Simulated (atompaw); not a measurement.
**PBE PAW (atompaw) dataset for Th, scalar-relativistic all-electron reference.**

The input file (atompaw 4.2.0.5):

```
Th 90
GGA-PBE scalarrelativistic loggrid 2001 logderivrange -5 5 251
7 7 6 5 0 0
7 0 1
7 1 1
6 2 2
5 3 0
0 0 0
c
c
c
c
c
v
v
c
c
c
c
v
v
c
c
c
v
c
v
3
3.00 2.75 2.45 1.65
n
n
y
0.95
n
y
0.85
n
custom polynom vanderbiltortho sinc
4 -0.5 troulliermartins
2.85
2.70
2.05
3.00
3.00
3.00
3.00
1.45
PWSCFOUT
UPFDX 0.0125d0 UPFXMIN -7.d0 UPFZMESH 90.d0
END
```

Command:

```bash
atompaw < Th.input > Th.log
```

Output (summary file):

```
Completed calculations for Th (AE)

 Exchange-correlation type: GGA, Perdew-Burke-Ernzerhof

 Radial integration grid is logarithmic
 r0 =   7.6967525E-05 h =   6.9270773E-03   n =      2001 rmax =   8.0000000E+01

 Scalar relativistic calculation

 AEatom converged in  37 iterations
   nz     =  90.00
   delta  =       3.393616287423E-15

 All Electron Orbital energies:
  n  l      occupancy      energy
  1  0      2.0000000E+00 -8.0896451E+03
  2  0      2.0000000E+00 -1.5001539E+03
  3  0      2.0000000E+00 -3.7606064E+02
  4  0      2.0000000E+00 -9.4629304E+01
  5  0      2.0000000E+00 -2.0918317E+01
  6  0      2.0000000E+00 -3.4703605E+00
  7  0      1.0000000E+00 -3.8286193E-01
  2  1      6.0000000E+00 -1.2547221E+03
  3  1      6.0000000E+00 -3.0757149E+02
  4  1      6.0000000E+00 -7.2248385E+01
  5  1      6.0000000E+00 -1.4104744E+01
  6  1      6.0000000E+00 -1.8106936E+00
  7  1      1.0000000E+00 -1.3661066E-01
  3  2      1.0000000E+01 -2.4632490E+02
  4  2      1.0000000E+01 -4.9096275E+01
  5  2      1.0000000E+01 -6.7786805E+00
  6  2      2.0000000E+00 -3.0211333E-01
  4  3      1.4000000E+01 -2.4309607E+01
  5  3      0.0000000E+00 -3.7478365E-01

 Total energy
   Total                    :   -52894.99132937525428

 ---
 Completed calculations for Th (SC)

 Exchange-correlation type: GGA, Perdew-Burke-Ernzerhof

 Radial integration grid is logarithmic
 r0 =   7.6967525E-05 h =   6.9270773E-03   n =      2001 rmax =   8.0000000E+01

 Scalar relativistic calculation

 SCatom converged in   3 iterations
   nz     =  90.00
   delta  =       8.667338802543E-17

 Valence Electron Orbital energies:
  n  l      occupancy      energy
   6  0      2.0000000E+00 -3.4703605E+00
   7  0      1.0000000E+00 -3.8286193E-01
   6  1      6.0000000E+00 -1.8106936E+00
   7  1      1.0000000E+00 -1.3661066E-01
   6  2      2.0000000E+00 -3.0211334E-01
   5  3      0.0000000E+00 -3.7478366E-01

 Total energy
   Total                    :   -52894.99132937643299
   Valence                  :     -965.40701955700570

 PAW parameters:
       lmax =            3
         rc =    3.0207180299907508
        irc =         1528
   rc_shape =    2.7605782142238633
    rc_vloc =    2.4538945076279113
    rc_core =    1.6533735335742374
   Vloc: Norm-conserving Troullier-Martins with l= 4;e=  -5.0000E-01
   Projector type: polynomial pseudization + Vanderbilt ortho.
   Sinc^2 compensation charge shape zeroed at   2.7606E+00

 Number of basis functions     8
 No.   n  nodes  l      Energy         Cp coeff         Occ
  1    6    5    0   -0.3470360E+01  0.4016166E+01  0.2000000E+01
  2    7    6    0   -0.3828619E+00  0.2106871E+02  0.1000000E+01
  3    6    4    1   -0.1810694E+01  0.2634905E+01  0.6000000E+01
  4    7    5    1   -0.1366107E+00  0.5769043E+02  0.1000000E+01
  5    6    3    2   -0.3021133E+00  0.5526060E+02  0.2000000E+01
  6  999    4    2    0.9500000E+00  0.4384337E+00  0.0000000E+00
  7    5    1    3   -0.3747837E+00 -0.3410129E+01  0.0000000E+00
  8  999    2    3    0.8500000E+00 -0.7310157E+00  0.0000000E+00

 Eigenvalues of overlap operator (in the basis of projectors):
    1        4.20240150E-02
    2        4.55655741E-01
    3        7.92676075E-01
    4        2.02559198E+00
    5        6.99797856E+01
    6        1.20066538E+02
    7        1.59799014E+02
    8        3.35468655E+02

 Orbital leakage outside PAW augmentation regions
   orb  is_core?  %out_of_sphere
   1 0    T           0.00
   2 0    T           0.00
   3 0    T           0.00
   4 0    T           0.00
   5 0    T           0.00
   6 0    F           0.73
   7 0    F          77.39
   2 1    T           0.00
   3 1    T           0.00
   4 1    T           0.00
   5 1    T           0.00
   6 1    F           4.86
   7 1    F          94.45
   3 2    T           0.00
   4 2    T          -0.00
   5 2    T           0.00
   6 2    F          43.51
   4 3    T           0.00
   5 3    F           5.31

 Summary of PAW energies
   Total valence energy     :   -965.40701632122659
   Smooth energy            :    -17.86351094415982
   One center               :   -947.54350537706682
   Smooth kinetic           :     17.76503977220665
   Vloc energy              :    -23.60716158919294
   Smooth exch-corr         :    -17.89794597935059
   One-center xc            :   -888.86733925311262
```

The run took about 21 s on one core of a shared server CPU.
